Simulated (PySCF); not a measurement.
H7Si3, SMILES [SiH3][SiH][SiH3] (connectivity only; charge and spin as stated), charge +1, multiplicity 1. Atoms are numbered in the order given.

```xyz
10

Si     2.1291     0.3758     0.2408
Si     0.0323    -0.4123    -0.5343
Si    -2.1596     0.0116     0.2618
H      2.6793    -0.8548     0.8698
H      1.8672     1.4647     1.2059
H      2.8720     0.7822    -0.9754
H      0.1040    -1.3186    -1.7131
H     -2.8386    -1.3054     0.2751
H     -2.6745     0.9166    -0.8007
H     -2.0356     0.6645     1.5824
```
Charge +1, spin multiplicity 1.

Geometry optimised at TPSSh-D3(BJ)/def2-SVP. The spin state was assumed, not searched. The isomer is the one that the SMILES or the coordinates give; other isomers of the formula were not compared.

These are ωB97X/def2-TZVPD (PySCF) values and carry that method's errors.

Mulliken values depend strongly on the basis, most of all with diffuse functions as here. Atomic charges (e):

| atom | meta-Löwdin | IAO | Mulliken |
|---|---|---|---|
| Si1 | ? | 0.43 | 0.22 |
| Si2 | ? | 0.55 | 0.50 |
| Si3 | ? | 0.43 | 0.22 |
| H4 | ? | -0.06 | 0.01 |
| H5 | ? | -0.07 | -0.02 |
| H6 | ? | -0.06 | 0.01 |
| H7 | ? | -0.04 | 0.06 |
| H8 | ? | -0.06 | 0.01 |
| H9 | ? | -0.06 | 0.01 |
| H10 | ? | -0.07 | -0.02 |

Complete the blanks. (Estimate from the structure and the level; the computed values follow.)


- Si1, meta-Löwdin: 0.34
- Si2, meta-Löwdin: 0.53
- Si3, meta-Löwdin: 0.34
- H4, meta-Löwdin: -0.03
- H5, meta-Löwdin: -0.04
- H6, meta-Löwdin: -0.03
- H7, meta-Löwdin: -0.01
- H8, meta-Löwdin: -0.03
- H9, meta-Löwdin: -0.03
- H10, meta-Löwdin: -0.04
